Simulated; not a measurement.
Consider the isomerisation: `N=CB[SiH3]` → `CN1B[SiH2]1`.

Gas-phase electronic energies from the program, PBE0-D4/def2-TZVP geometries. CCSD(T)/CBS adds triple-zeta CCSD(T) − MP2 to the extrapolated MP2 energy (def2 sets, frozen cores). Functionals use def2-TZVPP. B3LYP here is the variant with VWN-RPA as its local correlation; programs differ in this. One conformer a species, not always the lowest.

`N=CB[SiH3]`:

```xyz
10

N    -1.148    1.755    1.114
C    -0.062    1.164    0.800
B    -0.045    0.451   -0.583
Si    0.418   -1.504   -0.782
H    -1.144    2.057    2.091
H     0.766    1.047    1.515
H    -0.373    1.067   -1.553
H     0.874   -2.151    0.479
H    -0.784   -2.231   -1.278
H     1.497   -1.654   -1.801
```

`CN1B[SiH2]1`:

```xyz
10

C    -0.822    1.095    0.485
N     0.118    0.088    0.074
B     1.462   -0.183    0.174
Si    0.351   -1.435   -0.776
H    -1.595    0.659    1.123
H    -1.316    1.535   -0.385
H    -0.315    1.888    1.040
H     2.405    0.347    0.667
H    -0.342   -2.603   -0.170
H     0.055   -1.391   -2.233
```

| species | B3LYP energy (Eh) |
| --- | --- |
| `N=CB[SiH3]` | -410.83038 |
| `CN1B[SiH2]1` | -410.88540 |

Q: Work out ΔE.

A: ΔE = (-410.88540) − (-410.83038) = -0.05502 Eh = -1.50 eV. CCSD(T)/CBS gives -1.59 eV.

Q: What do rigid-rotor, harmonic-oscillator terms from PBE0-D4/def2-TZVP frequencies (298.15 K, 1 bar) make of the CCSD(T)/CBS value? (An estimate is asked.)

A: The calculation gave: ΔZPE = +0.16 eV, ΔH = -1.46 eV, ΔS = -35 J/(mol·K), ΔG = -1.35 eV. Modes under 50 cm⁻¹ make the entropy rough.

Largest T1 diagnostic among the species: 0.014.

In def2-TZVPP, CCSD(T) changes the Hartree–Fock value by −0.31 eV (the triples alone add −0.03 eV) and MP2 changes it by −0.51 eV. From BLYP to BHLYP (50 % exact exchange), in def2-TZVPP and without D4, ΔE moves by −0.10 eV.

Wall times of runs on species here (10 atoms): PBE0-D4/def2-TZVPP single point (2 runs), 2.8 to 5.5 s each; PBE0-D4/def2-TZVP relaxation (2 runs), 20 s to 2.4 min each; CCSD(T)/def2-TZVPP single point (2 runs), 62 s to 2.6 min each; PBE0-D4/def2-TZVP vibrational analysis (2 runs), 1.9 to 4 min each. They ran on 2 threads of Arm Neoverse N1 or Arm Neoverse V2. The hosts were shared, and the program was a development build.
